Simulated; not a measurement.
Program: an electronic-structure code.

Input:

```yaml
crystal:
  periodic: [false, false, false]
  atoms:
    - { symbol: Sn, position_ang: [0.306714, -0.040796, -0.198019] }
    - { symbol: Cl, position_ang: [0.436568, -0.173704, 2.171444] }
    - { symbol: H, position_ang: [1.933952, -0.033619, -0.733757] }
    - { symbol: H, position_ang: [-0.485235, 1.439257, -0.535204] }
    - { symbol: C, position_ang: [-0.796599, -1.774688, -0.812587] }
    - { symbol: H, position_ang: [-1.608158, -1.951241, -0.092892] }
    - { symbol: H, position_ang: [-1.224575, -1.615452, -1.813404] }
    - { symbol: H, position_ang: [-0.131652, -2.649475, -0.833453] }
    - { symbol: H, position_ang: [-3.207771, 0.17876, 1.5829] }
    - { symbol: H, position_ang: [-2.533943, 0.115459, 1.927872] }
basis:
  gaussian: { orbitals: def2-SVP }
hamiltonian:
  xc: r2scan
neb:
  order_check: false
  images: 9
  f_tol: 0.05
  max_iterations: 8
  final_atoms:
    - { symbol: Sn, position_ang: [0.306714, -0.040796, -0.198019] }
    - { symbol: Cl, position_ang: [0.436568, -0.173704, 2.171444] }
    - { symbol: H, position_ang: [1.933952, -0.033619, -0.733757] }
    - { symbol: H, position_ang: [-0.485235, 1.439257, -0.535204] }
    - { symbol: C, position_ang: [-0.796599, -1.774688, -0.812587] }
    - { symbol: H, position_ang: [-1.608158, -1.951241, -0.092892] }
    - { symbol: H, position_ang: [-1.224575, -1.615452, -1.813404] }
    - { symbol: H, position_ang: [-0.131652, -2.649475, -0.833453] }
    - { symbol: H, position_ang: [-3.207771, 0.17876, 1.5829] }
    - { symbol: H, position_ang: [-2.533943, 0.115459, 1.927872] }
  initial_path: idpp
```

Launched with:

```bash
$ dft run input.yaml --threads 2 --pin off --max-ram 3072MiB --backend cpu --events-out ev --progress --plain --runs-dir out
```

Task: What happens when this is run?

Result: The program refused the input.

```
Error: invalid value for `neb.final_atoms`: is identical to crystal.atoms — the two endpoints must differ for a path to exist
```

The r2SCAN/def2-SVP path search behind this (10 atoms in its input) lasted 0.03 s of wall time on 2 threads of Arm Neoverse V1. The host was shared, so the time is rough. The program was a development build.
